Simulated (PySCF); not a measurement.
Species: CHBCl2Te.
Atom-mapped SMILES: `[Cl:1][B:2]([Cl:3])[CH:4]=[Te:5]` (hydrogens: H6 on C4)

Geometry (PBE0-D3(BJ)/def2-SVP, Å), atoms numbered from 1 in this order:
```xyz
6
CHBCl2Te angstrom
Cl    -1.2358   -1.5136   -1.0093
B     -0.7427   -0.1151   -0.0883
Cl    -1.9809    0.9370    0.5792
C      0.7401    0.2520    0.1737
Te     2.3101   -0.7431   -0.4735
H      0.9337    1.1513    0.7713
```

Method: PBE0-D3(BJ)/def2-SVP geometry optimisation, gas phase, def2 core potentials past Kr in PySCF 2.14.0.

Take the most abundant isotopes and a rigid rotor. 

What are A, B and C (cm⁻¹)?

Ia = 145.56, Ib = 771.43, Ic = 916.99 u·Å²; 505379 MHz·u·Å²/I gives 3472, 655.1 and 551.1 MHz, that is A = 0.11581, B = 0.02185, C = 0.01838 cm⁻¹.

Classify the top.

A near-prolate asymmetric top; Ray's κ = -0.929.

Is it planar, by Δ = Ic − Ia − Ib?

Planar: Δ = Ic − Ia − Ib = 0.00 u·Å². For a rigid frame Δ = −2 Σ m c², so it vanishes when all atoms lie in the ab plane; here none is more than 0.02 Å from it.

Where do the levels up to J = 3 lie, in MHz?

Above 0(0,0):
J = 1: 1(0,1) 1206, 1(1,1) 4023, 1(1,0) 4127
J = 2: 2(0,2) 3616, 2(1,2) 6332, 2(1,1) 6644, 2(2,1) 15094, 2(2,0) 15097
J = 3: 3(0,3) 7223, 3(1,3) 9793, 3(1,2) 10416, 3(2,2) 18713, 3(2,1) 18727, 3(3,1) 33059, 3(3,0) 33059
Those of J = 1 are B + C, A + C and A + B.

Which lines would a microwave search look for?

The dipole components are |μa| = 0.96 D, |μb| = 0.54 D, |μc| = 0.00 D; the mirror of this Cs structure is the ab plane, so μc vanishes by symmetry and there are no c-type lines. The squared components, which scale the intensities, stand as 1.00 : 0.32 (a : b). Some lines, for components of 0.1 D or more:

```tsv
type	branch	J(Ka,Kc)	MHz	lower level (cm⁻¹)
b	R	3(0,3) ← 2(1,2)	892	0.211
a	R	1(0,1) ← 0(0,0)	1206	0.000
a	R	2(0,2) ← 1(0,1)	2410	0.040
a	R	3(1,3) ← 2(1,2)	3461	0.211
b	R	5(0,5) ← 4(1,4)	3591	0.480
a	R	4(3,2) ← 3(3,1)	4830	1.103
a	R	5(2,3) ← 4(2,2)	6081	0.786
b	R	4(1,4) ← 3(0,3)	7181	0.241
b	Q	3(2,2) ← 3(1,3)	8920	0.327
b	Q	5(3,2) ← 5(2,3)	14272	0.989
b	Q	3(3,0) ← 3(2,1)	14332	0.625
b	Q	4(3,2) ← 4(2,3)	14354	0.785
b	Q	4(4,1) ← 4(3,2)	20077	1.264
b	Q	5(5,0) ← 5(4,1)	25814	2.135
b	R	5(4,2) ← 4(3,1)	26114	1.264
```

Estimate the classical rotational partition function at 10 K, 25 K and 200 K.

Point group Cs, symmetry number σ = 1; q = (√π/σ)·√((kT/h)³/(ABC)), k/h = 20836.6 MHz/K: 4760 at 10 K, 18800 at 25 K, 426000 at 200 K.

Whether it is a minimum is left open (no frequencies). No vibrational averaging or centrifugal distortion is included, and the geometry carries the error of its method. Quadrupole hyperfine structure (11B, 35Cl) is left out.

Run time: the PBE0-D3(BJ)/def2-SVP geometry optimisation behind this (6 atoms in its input) took 18 s on one thread of Arm Neoverse V2, with a peak memory of 0.4 GiB. The host was shared with other jobs.
